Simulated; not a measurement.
The input:
Input:
```yaml
crystal:
  periodic: [false, false, false]
  atoms:
    - {symbol: C, position_ang: [0.00000000, 0.00000000, 0.00000000]}
    - {symbol: H, position_ang: [-0.02919909, 1.10223453, -0.00753304]}
    - {symbol: H, position_ang: [0.96917603, -0.52580274, 0.00772045]}
    - {symbol: H, position_ang: [-0.93997694, -0.57643180, -0.00018741]}
basis:
  gaussian:
    orbitals: 6-31G
total_charge: 1
magnetization: {spin_polarized: false}
correlation: {method: ccsd}
```

Task: Predict the total energy from CCSD/6-31G.

Result: -39.2988 Eh

Task: Give the MP2 correlation energy at the level CCSD/6-31G.

Result: -0.0661 Eh

Task: What is the computed T1 diagnostic (CCSD/6-31G)?

Result: 0.004

Task: Estimate the coupled-cluster correlation energy (without the perturbative part) that CCSD/6-31G returns for this input.

Result: -0.0839 Eh

Task: What is the computed number of basis functions (CCSD/6-31G)?

Result: 15
